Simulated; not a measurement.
Reaction (formal exchange of groups at the Si–S bond): `O[SiH2]S[SiH2]F` + `[CH3][AlH2]` → `F[SiH2][CH2][AlH2]` + `O[SiH2]S`

Computed with an electronic-structure code on PBE0-D4/def2-TZVP structures; ΔE is electronic, products minus reactants. CCSD(T)/CBS is the MP2 limit (def2-TZVPP, def2-QZVPP) plus CCSD(T) − MP2 in def2-TZVPP, frozen cores. This one scheme is used for every species. DFT in def2-TZVPP. One conformer a species, not always the lowest.

```csv
level,ΔE (kJ/mol)
LC-ωPBE,45.1
MP2/def2-TZVPP,48.2
```

**Question.** What does CCSD(T)/CBS give? (Estimate.)

**Answer.** The program gave: +47.3 kJ/mol. The listed levels differ from it by -2.2, 0.9 kJ/mol.

Largest T1 diagnostic among the species: 0.012.

The D4 term adds +4.2 kJ/mol with B3LYP and +2.3 kJ/mol with PBE0; it sums over pairs of atoms, weighted by their polarisabilities, and B3LYP, whose exchange is more repulsive, gets the larger term. Leaving LDA and LC-ωPBE aside and taking each functional with its dispersion term where it has one, the values, not all of them listed here, spread over 5.9 kJ/mol, from CAM-B3LYP-D4 to revPBE-D4. At CCSD(T), def2-SVP lies −5.6 kJ/mol from the extrapolated value and def2-TZVPP −3.1 kJ/mol.

B3LYP here is the variant with VWN-RPA as its local correlation; programs differ in this.

CCSD(T)/CBS has its own doubt, a few kJ/mol and more with outer-core shells, so smaller differences from it don't rank the levels.

Wall-clock times of runs on species here (7 to 10 atoms): revPBE-D4/def2-TZVPP single point (4 runs), 1.4 to 3.2 s each on 2 to 4 threads; PBE0-D4/def2-TZVPP single point (4 runs), 1.2 to 4.7 s each on 2 to 4 threads; MP2/def2-QZVPP single point (3 runs), 21 to 28 s each on 2 to 4 threads; CCSD(T)/def2-QZVPP single point, 6.2 min on 2 threads. They ran on AMD EPYC 7571 or Arm Neoverse V1 (where recorded). Some hosts were shared, and the program was a development build.
